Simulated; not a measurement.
Gas-phase electronic energies from the program, PBE0-D4/def2-TZVP geometries. CCSD(T)/CBS is the MP2 limit (def2-TZVPP, def2-QZVPP) plus CCSD(T) − MP2 in def2-TZVPP, frozen cores. DFT in def2-TZVPP. def2 core potentials past Kr. For Sn outer-core shells are correlated without core-valence functions, which leaves a few kJ/mol of doubt a bond.

Consider the redistribution: `C[Si](F)(F)[SiH3]` + `C[B](F)[SnH3]` → `C[Si](F)(F)[SnH3]` + `CB(F)[SiH3]`.

`C[Si](F)(F)[SiH3]`:

Cartesian coordinates in Å:
```
C 0.852 -0.016 -1.544
Si -0.634 0.048 -0.449
F -1.449 1.384 -0.775
F -1.603 -1.163 -0.833
Si -0.233 -0.028 1.859
H 0.550 0.025 -2.594
H 1.518 0.827 -1.345
H 1.412 -0.941 -1.384
H 0.623 1.123 2.255
H -1.514 0.031 2.610
H 0.478 -1.290 2.200
```

`C[B](F)[SnH3]`:

Z-matrix (Å, degrees):
```
C
B 1 1.556
H 1 1.096 2 109.7
H 1 1.096 2 110.0 3 115.3
H 1 1.092 2 113.4 3 -122.1
F 2 1.326 1 119.5 3 121.2
Sn 2 2.282 1 123.5 3 -58.7
H 7 1.712 2 110.9 1 59.8
H 7 1.708 2 113.1 1 -179.2
H 7 1.712 2 110.9 1 -58.1
```

`C[Si](F)(F)[SnH3]`:

```xyz
11

C     1.536   -0.909    0.487
Si    0.314   -0.279   -0.746
F     1.086    0.633   -1.807
F    -0.262   -1.520   -1.572
Sn   -1.668    1.066    0.183
H     1.987   -0.082    1.040
H     2.331   -1.463   -0.019
H     1.051   -1.577    1.203
H    -1.107    2.447    1.015
H    -2.708    1.570   -1.069
H    -2.561    0.115    1.285
```

`CB(F)[SiH3]`:

Cartesian coordinates in Å:
```
C 0.353 -0.893 -1.280
B 0.683 0.104 -0.131
F 1.928 0.564 -0.016
Si -0.662 0.782 1.253
H -0.457 -0.492 -1.901
H 1.208 -1.128 -1.916
H -0.048 -1.823 -0.861
H -0.237 0.380 2.624
H -2.027 0.236 1.012
H -0.741 2.269 1.217
```

```
        level  ΔE (kcal/mol)
       r2SCAN           -2.4
MP2/CBS(def2)           -2.3
```

(1) What does CCSD(T)/CBS give? (An estimate is asked.)

Largest T1 diagnostic among the species: 0.014.

## Answers

(1) Computed: -2.2 kcal/mol. The listed levels differ from it by -0.2, -0.1 kcal/mol.

In def2-TZVPP, CCSD(T) changes the Hartree–Fock value by +0.9 kcal/mol (the triples alone add +0.1 kcal/mol) and MP2 changes it by +0.8 kcal/mol.

CCSD(T)/CBS has its own doubt, a few kJ/mol and more with outer-core shells, so smaller differences from it don't rank the levels.

Wall times of runs on species here (10 to 11 atoms): PBE0-D4/def2-TZVPP single point (4 runs), 1.9 to 5.5 s each on 2 to 4 threads; MP2/def2-QZVPP single point (4 runs), 3.3 to 56 s each on 2 to 4 threads, plus one NVIDIA H100 GPU for one of the runs; CCSD(T)/def2-TZVPP single point (4 runs), 3.2 s to 2.8 min each on 2 to 4 threads, plus one NVIDIA H100 GPU for one of the runs; PBE0-D4/def2-TZVP vibrational analysis (2 runs), 2.3 to 2.4 min each on 2 to 4 threads. They ran on various AMD EPYC and Arm Neoverse processors (where recorded). Some hosts and some GPUs were shared with other jobs. The program was a development build.
